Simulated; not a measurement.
C₆H₈, charge +1, doublet (typed; the unrestricted solution is spin-contaminated), geometry from GFN2-xTB (a state made from the parent by changing its charge; the spin is typed, not shown lowest); MP2/STO-3G run with an electronic-structure code.

This input is right and runs as meant.

Here is a job for the program.
Input:
```yaml
crystal:
  periodic: [false, false, false]
  atoms:
    - {symbol: C, position_ang: [0.33777859, -1.27119403, 0.50830410]}
    - {symbol: C, position_ang: [1.38619386, -0.46392341, 0.15904041]}
    - {symbol: C, position_ang: [1.15760842, 0.83601018, -0.35083035]}
    - {symbol: C, position_ang: [-0.11673432, 1.30352659, -0.52496973]}
    - {symbol: C, position_ang: [-1.31124526, 0.51800755, -0.20693935]}
    - {symbol: C, position_ang: [-1.06417492, -0.86546475, 0.38603412]}
    - {symbol: H, position_ang: [0.52791845, -2.25931872, 0.90506448]}
    - {symbol: H, position_ang: [2.40255978, -0.81093719, 0.27238558]}
    - {symbol: H, position_ang: [2.00489873, 1.45562446, -0.60468586]}
    - {symbol: H, position_ang: [-0.27631911, 2.29612063, -0.92403381]}
    - {symbol: H, position_ang: [-1.91711012, 0.44762770, -1.12389881]}
    - {symbol: H, position_ang: [-1.95544290, 1.11993296, 0.45097914]}
    - {symbol: H, position_ang: [-1.59954793, -1.63992818, -0.18295065]}
    - {symbol: H, position_ang: [-1.52351506, -0.95089445, 1.38330471]}
basis:
  gaussian:
    orbitals: STO-3G
total_charge: 1
magnetization: {spin_polarized: true, initial_magnetization: 1}
correlation: {method: mp2}
```

It converges to -229.14242 Eh.

Edit:
```diff
 magnetization: {spin_polarized: true, initial_magnetization: 1}
-correlation: {method: mp2}
+correlation: {method: mp2, frozen_orbitals: {"C": 0}}
```

### Question
Predict the outcome of the edited job.

### Answer
frozen_orbitals names only one element. The program stops before any SCF cycle: `Error: "frozen_orbitals" has no count for H`.

Edit:
```diff
 correlation: {method: mp2}
+accuracy: tight
```

### Question
What does the program do after this edit?

### Answer
accuracy has a value that isn't offered. The program stops before any SCF cycle: `Error: YAML parse error: error: line 24 column 1: unknown variant 'tight', expected one of low, medium, high`.

Edit:
```diff
 correlation: {method: mp2}
+scf: {max_iter: 200}
```

### Question
What happens when this is run?

### Answer
A plane-wave key was typed in a Gaussian-basis run. The program stops before any SCF cycle: `Error: invalid value for 'basis.gaussian': such a run doesn't read scf.max_iter; remove what it names`.

Edit:
```diff
     orbitals: STO-3G
-total_charge: 1
+total_charge: 2
 magnetization: {spin_polarized: true, initial_magnetization: 1}
```

### Question
What happens when this is run?

### Answer
The charge was typed as 2. The program stops before any SCF cycle: `Error: a molecule whose nuclei and cores have a total charge of 44 cannot have a net charge of 2 together with 1 unpaired electrons`.
